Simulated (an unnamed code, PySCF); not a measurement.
Energy difference 4 R1 + R2 → 3 P1 + P2 + P3, each structure at its B3LYP-D3(BJ)/def2-TZVP stationary point, reached from a drawn start (curvature not checked).
P1, CH4 (SMILES C) (charge 0, multiplicity 1):
```tsv
atom	x (Å)	y (Å)	z (Å)
C	0.0000	0.0000	0.0000
H	0.6289	0.6289	0.6289
H	-0.6289	-0.6289	0.6289
H	0.6289	-0.6289	-0.6289
H	-0.6289	0.6289	-0.6289
```
R1: H2 (SMILES [H][H]), charge 0, multiplicity 1.
P2: HCl (SMILES Cl), charge 0, multiplicity 1.
P3, SiH4 (SMILES [SiH4]) (charge 0, multiplicity 1):
```xyz
5

Si     0.0000     0.0000     0.0000
H      0.8547     0.8547     0.8547
H     -0.8547    -0.8547     0.8547
H     -0.8547     0.8547    -0.8547
H      0.8547    -0.8547    -0.8547
```
R2: C3H9ClSi (SMILES C[Si](C)(C)Cl), charge 0, multiplicity 1.

| level | reaction energy (kcal/mol) | minus MP2/CBS(cc-pV(T+d)Z, cc-pV(Q+d)Z) + ΔCCSD(T)/cc-pV(T+d)Z |
|---|---|---|
| HF/cc-pV(T+d)Z | -14.82 | -19.49 |
| PBE-D3(BJ)/def2-TZVPP | 5.13 | 0.46 |
| PBE-D4/def2-TZVPP | 5.62 | 0.95 |
| BLYP/def2-TZVPP | -6.21 | -10.89 |
| revPBE-D3(BJ)/def2-TZVPP | 7.76 | 3.09 |
| revPBE-D4/def2-TZVPP | 9.25 | 4.58 |
| r2SCAN/def2-TZVPP | 5.21 | 0.54 |
| r2SCAN-D4/def2-TZVPP | 6.57 | 1.89 |
| B3LYP-D3(BJ)/def2-TZVPP | 2.15 | -2.52 |
| MP2/cc-pV(D+d)Z | -2.60 | -7.27 |
| MP2/cc-pV(T+d)Z | 7.48 | 2.81 |
| CCSD/cc-pV(T+d)Z | -2.20 | -6.87 |
| CCSD(T)/cc-pV(D+d)Z | -9.60 | -14.27 |
| MP2/CBS(cc-pV(T+d)Z, cc-pV(Q+d)Z) + ΔCCSD(T)/cc-pV(T+d)Z | 4.67 | 0.00 |

 The comparison column counts from a level with limits of its own.

P less R. No zero-point or thermal terms.

Cores are frozen in the correlated methods. CBS: X⁻³ extrapolation of the correlation energy, Hartree–Fock from the larger set.

The values were computed with the unnamed code (Gaussian orbitals); PySCF for the D3/D4 terms. Each number belongs to the level named beside it.

The unnamed code is an electronic-structure program.
